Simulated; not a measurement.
Consider the substitution at a C–C bond: `CCC#CCCC` + `BO` → `BOCCC` + `C#CCC`.

Isolated molecules relaxed with PBE0-D4/def2-TZVP; ΔE leaves out vibrations. CBS: MP2 limit from def2 TZ/QZ plus the TZ coupled-cluster correction, frozen cores. This one scheme is used for every species. DFT in def2-TZVPP. B3LYP here is the variant with VWN-RPA as its local correlation; programs differ in this. One conformer a species, not always the lowest.

(1) Is it downhill or uphill in electronic energy at CCSD(T)/CBS, and by how much? (Best estimate.)

(2) What do these levels give: PBE-D4, B3LYP-D4, ωB97X-V, ωB97M-V, B2PLYP, PBE0, B3LYP, MP2/def2-TZVPP, SCS-MP2/def2-TZVPP, HF/def2-QZVPP, MP2/CBS(def2), CCSD/CBS(def2)? (Best estimate.)

Largest T1 diagnostic among the species: 0.014.

Answers

(1) The program gave: Uphill: ΔE = +13.3 kcal/mol.

(2) The calculation gave: PBE-D4 14.1, B3LYP-D4 12.8, ωB97X-V 12.7, ωB97M-V 13.0, B2PLYP 12.8, PBE0 14.0, B3LYP 12.0, MP2/def2-TZVPP 15.3, SCS-MP2/def2-TZVPP 13.9, HF/def2-QZVPP 11.2, MP2/CBS(def2) 15.5, CCSD/CBS(def2) 13.2 kcal/mol.

In def2-TZVPP, CCSD(T) changes the Hartree–Fock value by +1.8 kcal/mol (the triples alone add +0.1 kcal/mol) and MP2 changes it by +4.0 kcal/mol. The D4 term adds +0.8 kcal/mol with B3LYP and +0.6 kcal/mol with PBE0; it sums over pairs of atoms, weighted by their polarisabilities, and B3LYP, whose exchange is more repulsive, gets the larger term.

Wall-clock times of runs on species here (5 to 19 atoms): PBE0-D4/def2-TZVPP single point (4 runs), 0.65 to 4.6 s each on 2 to 4 threads, plus one NVIDIA H100 GPU for one of the runs; PBE0-D4/def2-TZVP vibrational analysis (2 runs), 13 to 62 s each on 2 to 4 threads. They ran on various AMD EPYC and Arm Neoverse processors (where recorded). Some hosts and some GPUs were shared with other jobs. The program was a development build.
